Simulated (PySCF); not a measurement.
Working with the constants of AtCl

RHF-CCSD(T) constants of AtCl, ¹Σ⁺ (singlet), closed shell (At def2-TZVPP with ECP60, Cl def2-TZVPP; scalar-relativistic core potentials (PySCF 2.14); masses 209.9871 and 34.9689 u):

* ωe: 355.9 cm⁻¹
* ωexe: 1.25 cm⁻¹
* Be: 0.095547 cm⁻¹
* αe: 0.000403 cm⁻¹
* D (centrifugal): 2.76e-08 cm⁻¹
* De to At + Cl: 2.14 eV

Q: Give the vibrational terms G(v) and spacings up to v = 6.

A: G(v) = ωe(v+½) − ωexe(v+½)².

| v | G(v) (cm⁻¹) | G(v) − G(v−1) | Bv (cm⁻¹) |
| --- | --- | --- | --- |
| 0 | 177.6 |  | 0.09535 |
| 1 | 531.0 | 353.4 | 0.09494 |
| 2 | 881.9 | 350.9 | 0.09454 |
| 3 | 1230.3 | 348.4 | 0.09414 |
| 4 | 1576.2 | 345.9 | 0.09373 |
| 5 | 1919.6 | 343.4 | 0.09333 |
| 6 | 2260.5 | 340.9 | 0.09293 |

Q: How well does the Morse estimate ωe²/(4ωexe) reproduce De, and what is D0?

A: It gives 3.14 eV, 147 % of the computed De. D0 = De − G(0) = 2.14 − 0.02 = 2.12 eV.

Correlated steps freeze 9 core orbitals. Spin–orbit coupling is left out, which matters for elements this heavy, above all for dissociation energies. Where the molecule has an RHF reference, its open-shell atoms are computed with UHF.
